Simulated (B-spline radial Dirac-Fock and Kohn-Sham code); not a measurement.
The N5-O23O23 Auger spectrum of Db⁺

System: Db⁺, configuration [Rn] 5f14 6d2 7s2 (predicted ground configuration).

Calculated with an atomic code on a B-spline grid, using ΔSCF Dirac-Fock with Breit, self-energy and vacuum polarisation, finite nucleus, configuration average. The two-hole levels come from diagonalising the Coulomb interaction among the jj configurations; intensities are independent-particle Coulomb rates. Kinetic energies are from the vacuum level. The model has no electron correlation. Open outer shells are spectators and are not coupled to the holes.

| kinetic energy (eV) | J | leading jj holes (weight) | leading LS term (weight) | intensity (%) |
| --- | --- | --- | --- | --- |
| 206.2 | 0 | O2O2 (1.00) | ³P0 (0.65) | 9.1 |
| 341.6 | 2 | O2O3 (1.00) | ¹D2 (0.68) | 67.4 |
| 344.9 | 1 | O2O3 (1.00) | ³P1 (1.00) | 3.2 |
| 470.6 | 0 | O3O3 (1.00) | ¹S0 (0.65) | 2.3 |
| 477.4 | 2 | O3O3 (1.00) | ³P2 (0.68) | 17.9 |

The strongest line, by its leading LS label ¹D2, lies at 341.6 eV. The mean weight of the leading component is 1.00 in jj and 0.73 in LS coupling, so jj labels describe these levels better.
